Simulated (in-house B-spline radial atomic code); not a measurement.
Inner levels of protactinium as electrons are removed. A shift is the extra binding of the orbital against the neutral atom ([Rn] 5f2 6d1 7s2). Computed with an all-electron radial atomic-structure program (B-spline basis): non-relativistic Hartree-Fock, average of the configuration, point nuclei.

This level leaves out relativity, spin-orbit splitting included, which matters for heavy ions.

```
  ion           configuration  shift of 3d (eV)  shift of 4p (eV)  shift of 1s (eV)  radius of 3d (bohr)  radius of 4p (bohr)  radius of 1s (bohr)  Σ<r²> (bohr²)  change of density at nucleus (bohr⁻³)
Pa22+           [Xe] 4f14 5d1            498.54            482.29            508.78              0.14262              0.36694             0.016618         10.809                                 67.503
Pa23+               [Xe] 4f14            535.61            517.24            547.25               0.1426              0.36664             0.016618         10.034                                 93.519
Pa24+  [Kr] 4d10 4f14 5s2 5p5            574.65            553.73            588.96              0.14258              0.36678             0.016618         9.3509                                 123.44
Pa25+  [Kr] 4d10 4f14 5s2 5p4                 ?                 ?                 ?                    ?                    ?                    ?              ?                                      ?
Pa26+  [Kr] 4d10 4f14 5s2 5p3            654.41            628.06            674.43              0.14254              0.36616             0.016618         8.0397                                 185.48
Pa27+  [Kr] 4d10 4f14 5s2 5p2            695.12            665.89            718.18              0.14252              0.36584             0.016618         7.4101                                 217.59
Pa28+  [Kr] 4d10 4f14 5s2 5p1            736.39            704.14            762.61              0.14249               0.3655             0.016618         6.7968                                 250.46
Pa29+      [Kr] 4d10 4f14 5s2                 ?                 ?                 ?                    ?                    ?                    ?              ?                                      ?
Pa30+      [Kr] 4d10 4f14 5s1            820.98            782.56            853.29              0.14244              0.36474             0.016618         5.6376                                -224.52
Pa31+          [Kr] 4d10 4f14            864.28             822.7            899.49              0.14242              0.36432             0.016618         5.0892                                 -751.2
Pa32+          [Kr] 4d10 4f13            935.99            882.41            969.89              0.14234              0.36252             0.016618         4.8821                                -708.42
Pa33+          [Kr] 4d10 4f12                 ?                 ?                 ?                    ?                    ?                    ?              ?                                      ?
Pa34+          [Kr] 4d10 4f11           1083.66           1004.32           1115.08              0.14218              0.35891             0.016618         4.4918                                -617.68
```

**Question.** Fill in the row of Pa25+.

**Answer.** shift of 3d (eV): 614.25; shift of 4p (eV): 590.68; shift of 1s (eV): 631.36; radius of 3d (bohr): 0.14256; radius of 4p (bohr): 0.36648; radius of 1s (bohr): 0.016618; Σ<r²> (bohr²): 8.6863; change of density at nucleus (bohr⁻³): 154.09.

**Question.** Fill in the row of Pa29+.

**Answer.** shift of 3d (eV): 778.2; shift of 4p (eV): 742.82; shift of 1s (eV): 807.71; radius of 3d (bohr): 0.14247; radius of 4p (bohr): 0.36515; radius of 1s (bohr): 0.016618; Σ<r²> (bohr²): 6.1993; change of density at nucleus (bohr⁻³): 284.05.

**Question.** Fill in the row of Pa33+.

**Answer.** shift of 3d (eV): 1009.12; shift of 4p (eV): 942.95; shift of 1s (eV): 1041.76; radius of 3d (bohr): 0.14227; radius of 4p (bohr): 0.36072; radius of 1s (bohr): 0.016618; Σ<r²> (bohr²): 4.6831; change of density at nucleus (bohr⁻³): -663.92.

Timing: 14 timed runs behind this took 0.06 to 0.16 s of wall time each (median 0.09 s), on one thread (processor not recorded).
